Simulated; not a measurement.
C₅H₁₄NNbO₃⁺, that is Nb(NEt)(OMe)3 with one electron fewer. The state is a doublet with charge 1. Geometry r2SCAN-D4/def2-SVP, that of the neutral singlet; atoms count from 1.

```csv
atom,x (Å),y (Å),z (Å)
Nb1,0.119,0.858,-0.624
N2,-0.499,-0.442,0.406
C3,-0.947,-1.510,1.238
C4,0.195,-2.408,1.710
H5,-1.478,-1.100,2.120
H6,-1.694,-2.121,0.693
H7,-0.181,-3.225,2.347
H8,0.718,-2.851,0.848
H9,0.931,-1.827,2.289
O10,1.708,1.540,0.177
C11,2.593,1.405,1.250
H12,3.553,0.978,0.907
H13,2.181,0.745,2.036
H14,2.801,2.392,1.699
O15,-1.226,2.204,-0.743
C16,-2.517,2.548,-0.336
H17,-2.963,1.768,0.309
H18,-3.172,2.687,-1.215
H19,-2.501,3.497,0.229
O20,0.492,0.111,-2.338
C21,0.474,-1.067,-3.088
H22,0.110,-1.924,-2.491
H23,1.489,-1.305,-3.454
H24,-0.186,-0.952,-3.967
```

In the def2 sets Nb takes a core potential; there is no spin–orbit coupling. Single mean-field runs in def2-TZVP are fitted with def2-universal-jkfit.

(1) Estimate the Mulliken populations from the PBE0/def2-TZVP orbitals of the program.

(2) Where does the spin sit?

(3) And the Mayer bond orders between heavy atoms (over 0.3)?

Answers

(1) 
```json
{"atom": "Nb1", "charge (e)": "1.87", "spin (α − β)": "0.03", "d electrons": "2.63"}
{"atom": "N2", "charge (e)": "-0.43", "spin (α − β)": "0.74", "d electrons": "–"}
{"atom": "C3", "charge (e)": "-0.15", "spin (α − β)": "-0.02", "d electrons": "–"}
{"atom": "C4", "charge (e)": "-0.37", "spin (α − β)": "0.00", "d electrons": "–"}
{"atom": "H5", "charge (e)": "0.20", "spin (α − β)": "0.07", "d electrons": "–"}
{"atom": "H6", "charge (e)": "0.20", "spin (α − β)": "0.07", "d electrons": "–"}
{"atom": "H7", "charge (e)": "0.17", "spin (α − β)": "0.00", "d electrons": "–"}
{"atom": "H8", "charge (e)": "0.15", "spin (α − β)": "0.00", "d electrons": "–"}
{"atom": "H9", "charge (e)": "0.15", "spin (α − β)": "0.00", "d electrons": "–"}
{"atom": "O10", "charge (e)": "-0.54", "spin (α − β)": "0.03", "d electrons": "–"}
{"atom": "C11", "charge (e)": "-0.19", "spin (α − β)": "0.00", "d electrons": "–"}
{"atom": "H12", "charge (e)": "0.16", "spin (α − β)": "0.00", "d electrons": "–"}
{"atom": "H13", "charge (e)": "0.12", "spin (α − β)": "0.00", "d electrons": "–"}
{"atom": "H14", "charge (e)": "0.17", "spin (α − β)": "0.00", "d electrons": "–"}
{"atom": "O15", "charge (e)": "-0.54", "spin (α − β)": "0.00", "d electrons": "–"}
{"atom": "C16", "charge (e)": "-0.19", "spin (α − β)": "0.00", "d electrons": "–"}
{"atom": "H17", "charge (e)": "0.12", "spin (α − β)": "0.00", "d electrons": "–"}
{"atom": "H18", "charge (e)": "0.17", "spin (α − β)": "0.00", "d electrons": "–"}
{"atom": "H19", "charge (e)": "0.17", "spin (α − β)": "0.00", "d electrons": "–"}
{"atom": "O20", "charge (e)": "-0.53", "spin (α − β)": "0.06", "d electrons": "–"}
{"atom": "C21", "charge (e)": "-0.19", "spin (α − β)": "0.00", "d electrons": "–"}
{"atom": "H22", "charge (e)": "0.13", "spin (α − β)": "0.01", "d electrons": "–"}
{"atom": "H23", "charge (e)": "0.17", "spin (α − β)": "0.00", "d electrons": "–"}
{"atom": "H24", "charge (e)": "0.17", "spin (α − β)": "0.00", "d electrons": "–"}
```
Mulliken values depend strongly on the basis.

(2) Summed by element: Nb 0.03, N 0.74, C -0.02, H 0.16, O 0.09, of 1 unpaired in all. Largest on single atoms: N2 0.74, H6 0.07, H5 0.07.

(3) Nb1–N2 1.33 (1.77 Å); Nb1–O10 1.00 (1.91 Å); Nb1–O15 0.99 (1.91 Å); Nb1–O20 1.01 (1.91 Å); N2–C3 1.03 (1.43 Å); C3–C4 1.01 (1.53 Å); O10–C11 0.90 (1.40 Å); O15–C16 0.91 (1.40 Å); O20–C21 0.90 (1.40 Å).
